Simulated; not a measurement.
Species: Ag V. Configuration: [Ar] 3d10 4s2 4p5.75 4d7 5p0.25 (fractional occupations, a model configuration).

All-electron calculation, scalar-relativistic Kohn-Sham, TASK exchange with Perdew-Wang LDA correlation, spin-polarised, spherical densities, finite nucleus; open shells are filled with parallel spins first (spin-orbit coupling, left out, can overturn this in heavy ions); meta-GGA in the generalised Kohn-Sham scheme; Fermi nuclear charge, rms radius 4.5454 fm. Program: a radial shooting solver on a logarithmic mesh with Libxc functionals.

Energy parts (hartree):
total: -5310.49299
kinetic: 5516.28356
electron-nucleus: -12744.15672
Hartree: 2063.74262
exchange-correlation: -146.36245

Orbitals (lengths in bohr, moments of r in powers of bohr; <r^-3> diverges for s and p1/2):
\begin{tabular}{lrrrrrr}
orbital & occ. & eigenvalue (hartree) & <r^4> & <r^-3> & <r> & <r^2> \\ \hline
1s up & 1 & -935.0051 & 4.475e-06 & - & 0.03114 & 0.001311 \\
1s down & 1 & -935.0016 & 4.475e-06 & - & 0.03114 & 0.001311 \\
2s up & 1 & -140.3023 & 0.0007968 & - & 0.1351 & 0.02152 \\
2s down & 1 & -140.2623 & 0.0007966 & - & 0.1351 & 0.02151 \\
2p up & 3 & -126.0336 & 0.0005714 & 3775 & 0.1178 & 0.01695 \\
2p down & 3 & -126.0012 & 0.0005712 & 3776 & 0.1178 & 0.01695 \\
3s up & 1 & -27.78893 & 0.03716 & - & 0.3685 & 0.1555 \\
3s down & 1 & -27.76949 & 0.03709 & - & 0.3685 & 0.1554 \\
3p up & 3 & -23.07663 & 0.03975 & 680.9 & 0.3674 & 0.1569 \\
3p down & 3 & -23.05314 & 0.03963 & 680.5 & 0.3674 & 0.1568 \\
3d up & 5 & -15.62828 & 0.03814 & 92.48 & 0.3456 & 0.1424 \\
3d down & 5 & -15.59020 & 0.03794 & 92.45 & 0.3454 & 0.1422 \\
4s up & 1 & -5.84271 & 1.276 & - & 0.9052 & 0.9266 \\
4s down & 1 & -5.70586 & 1.277 & - & 0.9051 & 0.9265 \\
4p up & 3 & -4.43635 & 1.822 & 117.0 & 0.9783 & 1.091 \\
4p down & 2.75 & -4.29208 & 1.818 & 117.5 & 0.9776 & 1.089 \\
4d up & 5 & -2.34875 & 4.301 & 11.35 & 1.173 & 1.602 \\
4d down & 2 & -2.18996 & 4.448 & 11.41 & 1.176 & 1.615 \\
5p up & 0.25 & -1.18163 & 72.53 & 20.48 & 2.488 & 6.996 \\
\end{tabular}

The highest occupied level is 5p up at -32.154 eV. Spin moment in Bohr magnetons: 3.5. Summed over all electrons, <r^2> = 23.93 bohr^2, which gives a Langevin (diamagnetic) susceptibility term of -19 x 10^-6 cm^3/mol. The electron density at the nucleus is 1.496e+05 e/bohr^3 (large components only). The density falls to 0.001 e/bohr^3 at r = 3.10 bohr. The spin density at the nucleus is -2.730 e/bohr^3 (1s -0.684, 2s -2.002, 3s 1.112, 4s -1.156).

Empty levels of this run are not shown, since the potential may be unsettled where no density lies.

Run time: the calculation behind this took 0.22 s of wall time on one thread (processor not recorded).
